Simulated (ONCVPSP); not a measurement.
**Scattering properties, ONCV potential for thulium**

```
Element                 : Tm
Generator               : ONCVPSP 4.0.1
Type                    : optimised norm-conserving Vanderbilt (ONCV)
Functional              : BLYP
Relativity              : scalar-relativistic
Frozen core             : [Kr] 4d10
Valence charge          : 23
Reference configuration : 4f12 5s2 5p6 (charge +3)
Partial waves           : 5s: rc 1.20 bohr, ncon 4, nbas 8, qcut 5.6 1/bohr, 2 projectors, debl 1 Ha; 5p: rc 1.55 bohr, ncon 3, nbas 6, qcut 5.7 1/bohr, 2 projectors, debl 2.1 Ha; d scattering state at 0.37 Ha: rc 1.50 bohr, ncon 4, nbas 7, qcut 7.6 1/bohr, 2 projectors, debl 1.4 Ha; 4f: rc 0.70 bohr, ncon 4, nbas 9, qcut 23 1/bohr, local
Local potential         : the f channel
Core correction         : polynomial model core, fcfact 0.15
```

In the s channel the program set the typed energies aside and used -3.076, 0.250 Ha. In the d channel the program set the typed energies aside and used 0.050, 1.450 Ha.

The phase is arctan(r·R′/R) of the radial function R(r), unwrapped; energies in Ha, scanned from -5 to 5 Ha. A pole is an energy at which the radial function vanishes at the test radius. The pseudo phase is shifted by a multiple of π to meet the all-electron one at the reference energy, and phase errors are pseudo minus all-electron; the curves can meet again beyond the range given. Levels narrower than the energy grid can be missing from the lists of poles.

```json
{"channel": "s", "radius (bohr)": "1.22", "reference energy (Ha)": "-3.08", "poles, all-electron": "1.95", "poles, pseudo": "1.96", "unbroken range about the reference energy with phases within 0.05 rad": "the whole range", "phase error 1 Ha above the reference energy (rad)": "-0.000"}
{"channel": "p", "radius (bohr)": "1.57", "reference energy (Ha)": "-2.06", "poles, all-electron": "-0.07", "poles, pseudo": "-0.07", "unbroken range about the reference energy with phases within 0.05 rad": "below 3.7", "phase error 1 Ha above the reference energy (rad)": "-0.000"}
{"channel": "d", "radius (bohr)": "1.53", "reference energy (Ha)": "0.05", "poles, all-electron": "2.89", "poles, pseudo": "2.89", "unbroken range about the reference energy with phases within 0.05 rad": "the whole range", "phase error 1 Ha above the reference energy (rad)": "-0.000"}
{"channel": "f", "radius (bohr)": "0.71", "reference energy (Ha)": "-1.31", "poles, all-electron": "4.54", "poles, pseudo": "none", "unbroken range about the reference energy with phases within 0.05 rad": "the whole range", "phase error 1 Ha above the reference energy (rad)": "+0.002"}
```

Note: ghosts flagged at negative energy: s at -1493.9 eV, p at -779.5 eV, d at -254.9 eV, s at -36.1 eV (a further GHOST(-) flag falls on a real empty level of the atom); no localised positive-energy state flagged. A true bound ghost makes a file unfit for plane-wave use.

Phases in the p channel:

```json
{"E (Ha)": "-4.96", "all-electron": "1.120", "pseudo": "1.120"}
{"E (Ha)": "-4.72", "all-electron": "1.078", "pseudo": "1.078"}
{"E (Ha)": "-4.48", "all-electron": "1.025", "pseudo": "1.024"}
{"E (Ha)": "-4.24", "all-electron": "0.956", "pseudo": "0.955"}
{"E (Ha)": "-4.00", "all-electron": "0.862", "pseudo": "0.862"}
{"E (Ha)": "-3.76", "all-electron": "0.732", "pseudo": "0.731"}
{"E (Ha)": "-3.52", "all-electron": "0.544", "pseudo": "0.543"}
{"E (Ha)": "-3.28", "all-electron": "0.275", "pseudo": "0.275"}
{"E (Ha)": "-3.04", "all-electron": "-0.076", "pseudo": "-0.076"}
{"E (Ha)": "-2.80", "all-electron": "-0.447", "pseudo": "-0.447"}
{"E (Ha)": "-2.56", "all-electron": "-0.755", "pseudo": "-0.755"}
{"E (Ha)": "-2.32", "all-electron": "-0.976", "pseudo": "-0.976"}
{"E (Ha)": "-2.08", "all-electron": "-1.130", "pseudo": "-1.130"}
{"E (Ha)": "-1.84", "all-electron": "-1.239", "pseudo": "-1.239"}
{"E (Ha)": "-1.60", "all-electron": "-1.319", "pseudo": "-1.319"}
{"E (Ha)": "-1.36", "all-electron": "-1.381", "pseudo": "-1.381"}
{"E (Ha)": "-1.12", "all-electron": "-1.430", "pseudo": "-1.430"}
{"E (Ha)": "-0.88", "all-electron": "-1.471", "pseudo": "-1.471"}
{"E (Ha)": "-0.64", "all-electron": "-1.505", "pseudo": "-1.505"}
{"E (Ha)": "-0.40", "all-electron": "-1.535", "pseudo": "-1.535"}
{"E (Ha)": "-0.16", "all-electron": "-1.561", "pseudo": "-1.561"}
{"E (Ha)": "0.08", "all-electron": "-1.585", "pseudo": "-1.585"}
{"E (Ha)": "0.32", "all-electron": "-1.608", "pseudo": "-1.608"}
{"E (Ha)": "0.56", "all-electron": "-1.630", "pseudo": "-1.630"}
{"E (Ha)": "0.80", "all-electron": "-1.651", "pseudo": "-1.651"}
{"E (Ha)": "1.04", "all-electron": "-1.672", "pseudo": "-1.672"}
{"E (Ha)": "1.28", "all-electron": "-1.694", "pseudo": "-1.694"}
{"E (Ha)": "1.52", "all-electron": "-1.716", "pseudo": "-1.717"}
{"E (Ha)": "1.76", "all-electron": "-1.740", "pseudo": "-1.741"}
{"E (Ha)": "2.00", "all-electron": "-1.766", "pseudo": "-1.768"}
{"E (Ha)": "2.24", "all-electron": "-1.796", "pseudo": "-1.798"}
{"E (Ha)": "2.48", "all-electron": "-1.829", "pseudo": "-1.833"}
{"E (Ha)": "2.72", "all-electron": "-1.869", "pseudo": "-1.874"}
{"E (Ha)": "2.96", "all-electron": "-1.916", "pseudo": "-1.925"}
{"E (Ha)": "3.20", "all-electron": "-1.976", "pseudo": "-1.991"}
{"E (Ha)": "3.44", "all-electron": "-2.053", "pseudo": "-2.078"}
{"E (Ha)": "3.68", "all-electron": "-2.156", "pseudo": "-2.201"}
{"E (Ha)": "3.92", "all-electron": "-2.300", "pseudo": "-2.383"}
{"E (Ha)": "4.16", "all-electron": "-2.507", "pseudo": "-2.659"}
{"E (Ha)": "4.40", "all-electron": "-2.797", "pseudo": "-3.047"}
{"E (Ha)": "4.64", "all-electron": "-3.159", "pseudo": "-3.476"}
{"E (Ha)": "4.88", "all-electron": "-3.519", "pseudo": "-3.822"}
```

The ONCVPSP run behind this took 4 s of wall time on one thread (processor not recorded).
